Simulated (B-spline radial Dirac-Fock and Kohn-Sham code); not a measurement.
**Auger decay of the 3s hole in Md²⁺**

System: Md²⁺, [Rn] 5f13, inside a Watson sphere of charge -2 and radius 1.6 Å (a model of the Madelung potential; inside it an electron's potential energy is raised by 18.0 eV).

These are calculated numbers from an atomic code on a B-spline grid; the model is a relativistic independent-particle model: LDA orbitals of the hole state, radiative multipoles to third order, Auger rates from the Coulomb interaction with a continuum orbital, Dirac-Fock energies. Kinetic energies are configuration averages from the vacuum level; the two-hole energies are estimated from single-hole states.

| transition | kinetic energy (eV) | width (meV) | share (%) |
| --- | --- | --- | --- |
| M1-M3N2 | 1.81 | 1240 | 5.7 |
| M1-M2O2 | 20.73 | 377 | 1.7 |
| M1-M2O3 | 124.6 | 410 | 1.9 |
| M1-M2O5 | 268.5 | 300 | 1.4 |
| M1-M3N3 | 407.8 | 561 | 2.6 |
| M1-M4N1 | 468.8 | 559 | 2.6 |
| M1-M5N1 | 742.0 | 745 | 3.4 |
| M1-M3N5 | 795.7 | 546 | 2.5 |
| M1-M3N6 | – | 4290 | 19.9 |
| M1-M3N7 | – | 5050 | 23.4 |
| M1-M5N3 | 1349.5 | 271 | 1.3 |
| M1-M5N5 | 1739.2 | 316 | 1.5 |
| M1-M3O6 | 1858.6 | 358 | 1.7 |
| M1-M3O7 | 1861.2 | 406 | 1.9 |
| M1-M5N6 | – | 268 | 1.2 |
| M1-M5N7 | – | 379 | 1.8 |

A dash stands for an energy that rests on an unreliable hole state.

Coster-Kronig rates are the weakest part of this model and often come out 1.5 to 2.5 times too large. Channels within a few eV of threshold rest on estimated energies and may be closed in reality. The listed channels hold 74 % of the non-radiative rate. Summed by principal shells, of 21.6 eV in all: MMN 73.2 %, MMO 16.5 %, MNN 6.2 %, MNO 2.1 %, MMP 1.6 %.
